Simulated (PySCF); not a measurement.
# Spin states and ions at one geometry of Ra(NO2)2

PySCF 2.14.0, RKS B3LYP, Ra CRENBL with ECP78, O def2-SVP, N def2-SVP; non-relativistic Hamiltonian with scalar-relativistic core potentials where named; density fitting; no spin-orbit coupling; singlets restricted, open shells unrestricted. The geometry is relaxed for charge 0, singlet, vacuum:

```xyz
7

Ra    0.0000    0.0000    0.0000
O     0.7515    0.7515    2.5306
O    -0.7515   -0.7515    2.5306
N     0.0000    0.0000    3.2096
O     0.7515   -0.7515   -2.5306
O    -0.7515    0.7515   -2.5306
N     0.0000    0.0000   -3.2096
```

Energies count from the relaxed state; an electron taken off or put on is at rest in vacuum. Charges and spins are Mulliken's.

```json
{"state": "charge 0, singlet, vacuum", "energy (eV)": "0.00", "spin squared": "0.00", "charge on Ra1 (e)": "1.21", "spin on Ra1 (e)": "0.00", "dipole about the centre of mass (D)": "0.00"}
{"state": "charge 0, triplet, vacuum", "energy (eV)": "2.23", "spin squared": "2.01", "charge on Ra1 (e)": "1.22", "spin on Ra1 (e)": "0.09", "dipole about the centre of mass (D)": "0.06"}
{"state": "charge -1, doublet, vacuum", "energy (eV)": "-0.78", "spin squared": "0.75", "charge on Ra1 (e)": "0.27", "spin on Ra1 (e)": "0.98", "dipole about the centre of mass (D)": "0.00"}
```

Question: What does the state charge +1, doublet, vacuum give?

Answer: energy (eV) 8.20, spin squared 0.76, charge on Ra1 (e) 1.45, spin on Ra1 (e) 0.00, dipole about the centre of mass (D) 0.01.

With an electron taken off (doublet) the charges change, summed by element, by Ra +0.24 e, O +0.47 e, N +0.29 e. The vertical ionisation energy is 8.20 eV, against −ε(HOMO) = 6.05 eV of the relaxed state. The level lies 2.1 eV too high, as is usual for semilocal functionals and global hybrids, which keep a self-interaction error.

With an electron put on (doublet) the charges change, summed by element, by Ra -0.94 e, O +0.03 e, N -0.09 e. The vertical electron affinity is 0.78 eV, against −ε(LUMO) = 2.15 eV of the relaxed state. The basis has no diffuse functions, which an added electron needs. The added electron's level lies above zero.

Open shells may have lower solutions than those found.

A frequency check found unstable modes (2, the lowest at -28 cm⁻¹), so the relaxed geometry is a saddle point, or these are noise.

Cost: 5 timed runs behind this (inputs of 7 atoms) took 5.7 to 41 s of wall time each (median 8.7 s), on 2 threads of Arm Neoverse N1. The hosts were shared with other jobs, which can slow a run.
